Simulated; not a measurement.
Reactions of C$_{2}$H$_{6}$S$_{2}$, SMILES `CCSS`.

Computed with an electronic-structure code on PBE0-D4/def2-TZVP structures; ΔE is electronic, products minus reactants. CCSD(T)/CBS adds triple-zeta CCSD(T) − MP2 to the extrapolated MP2 energy (def2 sets, frozen cores). This one scheme is used for every species. def2 core potentials past Kr. For In outer-core shells are correlated without core-valence functions, which leaves a few kJ/mol of doubt a bond. One conformer a species, not always the lowest.

Q: Order these by ΔE at CCSD(T)/CBS, lowest first. (Best estimate.)
A. `CCSS` + `O=C(O)C(F)(F)F` → `COC(=O)C(F)(F)F` + `CSS`
B. `CCSS` + `NBO` → `CCB(N)O` + `SS`
C. `CCSS` + `C[NH][InH2]` → `CC[N](C)[InH2]` + `SS`

A: B (-16.4 kJ/mol), C (+27.2 kJ/mol), A (+43.7 kJ/mol).

Largest T1 diagnostic: 0.016, for `C[NH][InH2]`.

Wall-clock times of runs on species here: PBE0-D4/def2-TZVP vibrational analysis (9 runs), 11 s to 3.1 min each. They ran on 2 to 8 threads of various AMD EPYC and Arm Neoverse processors (where recorded), plus one NVIDIA H100 GPU for one of the runs. Some shared hosts and GPUs; development build.
